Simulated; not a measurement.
`B[NH][GaH][CH3]` + `[OH][SnH]([OH])[Br]` → `C[O][SnH]([OH])[Br]` + `B[NH][GaH2]`  (substitution at a C–Ga bond)

Isolated molecules relaxed with PBE0-D4/def2-TZVP; ΔE leaves out vibrations. CBS: MP2 limit from def2 TZ/QZ plus the TZ coupled-cluster correction, frozen cores. Functionals use def2-TZVPP. def2 core potentials past Kr. For Br, Ga, Sn outer-core shells are correlated without core-valence functions, which leaves a few kJ/mol of doubt a bond. Scalar relativity is left out up to krypton. Each species was taken in one conformer, which may not be the lowest.

Q: Is it downhill or uphill in electronic energy at CCSD(T)/CBS, and by how much? (Best estimate.)

A: The calculation gave: Uphill: ΔE = +99.9 kJ/mol.

Q: What do these levels give: PBE, r2SCAN, SCS-MP2/def2-TZVPP, CCSD/def2-TZVPP, HF/CBS(def2), MP2/CBS(def2)? (An estimate is asked.)

A: The calculation gave: PBE 94.5, r2SCAN 95.9, SCS-MP2/def2-TZVPP 95.7, CCSD/def2-TZVPP 95.2, HF/CBS(def2) 79.6, MP2/CBS(def2) 107.4 kJ/mol.

Largest T1 diagnostic among the species: 0.013.

In def2-TZVPP, CCSD(T) changes the Hartree–Fock value by +15.1 kJ/mol (the triples alone add +0.9 kJ/mol) and MP2 changes it by +22.6 kJ/mol.

Wall times of runs on species here: PBE0-D4/def2-TZVP vibrational analysis (3 runs), 82 s to 1.8 min each. They ran on 2 to 4 threads of various AMD EPYC and Arm Neoverse processors, plus one NVIDIA H100 GPU for one of the runs. Shared hosts and GPUs; development build.
